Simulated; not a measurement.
A set of 12 reactions (redistribution), with CCSD(T)/CBS values in kJ/mol:

```json
{"reaction": "`B[SiH2][CH2][InH2]` + `[CH3][Zn][CH2]C=O` → `O=C[SiH2][CH2][InH2]` + `B[CH2][Zn][CH3]`", "ΔE": "-50.5"}
{"reaction": "`[SiH3][CH2][Zn][GaH2]` + `CO[CH2][AlH][F]` → `[F][Zn][CH2][SiH3]` + `CO[CH2][AlH][GaH2]`", "ΔE": "96.7"}
{"reaction": "`[CH3][Ge]([OH])([OH])[Cl]` + `[SiH3][NH][SbH2]` → `[CH3][GeH]([OH])[Cl]` + `[OH][SbH][NH][SiH3]`", "ΔE": "22.9"}
{"reaction": "`C[SiH](F)C=N` + `O=C=N[SiH2]O` → `C[SiH](F)N=C=O` + `N=C[SiH2]O`", "ΔE": "-11.5"}
{"reaction": "`NB(O)[SeH]` + `[NH2][Ti]([OH])([F])[Cl]` → `NB(N)O` + `[OH][Ti]([F])([Cl])[SeH]`", "ΔE": "-58.3"}
{"reaction": "`[GeH3][CH]1N=CO1` + `C[SiH2]BN` → `N[BH][GeH3]` + `C[SiH2]C1N=CO1`", "ΔE": "-30.0"}
{"reaction": "`C[SiH2]B(O)O` + `CC[O][Al]([F])[F]` → `CCOB(O)O` + `C[SiH2][Al]([F])[F]`", "ΔE": "-38.2"}
{"reaction": "`C[SiH](F)C=N` + `NBCF` → `C[SiH](F)CF` + `N=CBN`", "ΔE": "11.9"}
{"reaction": "`CC(C)OB(N)F` + `[NH]=[Nb]([OH])([OH])[OH]` → `CC(C)OB(O)F` + `[NH]=[Nb]([NH2])([OH])[OH]`", "ΔE": "-7.6"}
{"reaction": "`[F][GeH]` + `C[CH2][In]([OH])[OH]` → `C[CH2][Ge][F]` + `[OH][InH][OH]`", "ΔE": "-23.3"}
{"reaction": "`O[SiH2][TeH]` + `CC[SiH2][SiH2]F` → `CC[SiH2][TeH]` + `O[SiH2][SiH2]F`", "ΔE": "6.1"}
{"reaction": "`C[Se][AlH2]` + `C#C[SiH2]S` → `[AlH2][SiH2]S` + `C#C[Se]C`", "ΔE": "188.5"}
```

Computed with an electronic-structure code on PBE0-D4/def2-TZVP structures; ΔE is electronic, products minus reactants. CCSD(T)/CBS adds triple-zeta CCSD(T) − MP2 to the extrapolated MP2 energy (def2 sets, frozen cores). This one scheme is used for every species. Functionals use def2-TZVPP. B3LYP here is the variant with VWN-RPA as its local correlation; programs differ in this. def2 core potentials past Kr. For Ga, Ge, In, Nb, Sb, Se, Te, Ti outer-core shells are correlated without core-valence functions, which leaves a few kJ/mol of doubt a bond. Scalar relativity is left out up to krypton. Each species was taken in one conformer, which may not be the lowest. Close contacts that the SMILES don't draw, and that count in the energies: Ga···O 2.22 Å in `CO[CH2][AlH][GaH2]`.

Q: Give the mean, mean absolute and largest difference (level minus CCSD(T)/CBS, kJ/mol) for: r2SCAN-D4, B3LYP-D4, ωB97X-V, ωB97M-V, PBE, HF/def2-TZVPP, SCS-MP2/def2-TZVPP, CCSD/def2-TZVPP, CCSD(T)/def2-TZVPP, MP2/def2-QZVPP, SCS-MP2/def2-QZVPP, HF/CBS(def2), MP2/CBS(def2), CCSD/CBS(def2). (Best estimate.)

A: Computed: 
```json
{"level": "r2SCAN-D4", "mean": "0.2", "mean absolute": "3.1", "largest": "6.5"}
{"level": "B3LYP-D4", "mean": "0.4", "mean absolute": "2.4", "largest": "8.2"}
{"level": "ωB97X-V", "mean": "0.6", "mean absolute": "3.5", "largest": "-9.8"}
{"level": "ωB97M-V", "mean": "0.8", "mean absolute": "2.9", "largest": "6.6"}
{"level": "PBE", "mean": "-1.1", "mean absolute": "5.0", "largest": "-23.5"}
{"level": "HF/def2-TZVPP", "mean": "3.3", "mean absolute": "6.3", "largest": "21.1"}
{"level": "SCS-MP2/def2-TZVPP", "mean": "0.9", "mean absolute": "2.4", "largest": "6.0"}
{"level": "CCSD/def2-TZVPP", "mean": "1.1", "mean absolute": "2.6", "largest": "11.2"}
{"level": "CCSD(T)/def2-TZVPP", "mean": "0.2", "mean absolute": "2.3", "largest": "9.4"}
{"level": "MP2/def2-QZVPP", "mean": "0.3", "mean absolute": "2.3", "largest": "-6.4"}
{"level": "SCS-MP2/def2-QZVPP", "mean": "0.7", "mean absolute": "2.2", "largest": "5.0"}
{"level": "HF/CBS(def2)", "mean": "2.8", "mean absolute": "5.4", "largest": "18.3"}
{"level": "MP2/CBS(def2)", "mean": "0.3", "mean absolute": "2.8", "largest": "7.9"}
{"level": "CCSD/CBS(def2)", "mean": "0.9", "mean absolute": "1.4", "largest": "4.7"}
```

The largest T1 diagnostic in the set is 0.024, for `[NH2][Ti]([OH])([F])[Cl]` (customary mark 0.02).

CCSD(T)/CBS is a level of theory with its own doubt, and the functionals carry their triple-zeta basis error, so these figures describe this set and don't rank the functionals.

Wall times of runs on species here (3 to 16 atoms): PBE0-D4/def2-TZVPP single point (47 runs), 1.1 to 8 s each on 2 to 4 threads, plus one NVIDIA H100 GPU for 7 of the runs; r2SCAN-D4/def2-TZVPP single point (47 runs), 1.7 to 11 s each on 2 to 4 threads, plus one NVIDIA H100 GPU for 7 of the runs; B97M-V/def2-TZVPP single point (29 runs), 3 to 28 s each on 2 to 4 threads, plus one NVIDIA H100 GPU for 3 of the runs; MP2/def2-QZVPP single point (39 runs), 4.8 to 58 s each on 2 to 4 threads, plus one NVIDIA H100 GPU for 6 of the runs; PBE0-D4/def2-TZVP relaxation (47 runs), 7.5 s to 2.2 min each on 2 to 4 threads, plus one NVIDIA H100 GPU for 8 of the runs; PBE0-D4/def2-TZVP vibrational analysis (29 runs), 13 s to 9.8 min each on 2 to 4 threads, plus one NVIDIA H100 GPU for 3 of the runs. They ran on various AMD EPYC, Arm Neoverse and Intel Xeon processors (where recorded). Some hosts and some GPUs were shared, and the program was a development build.
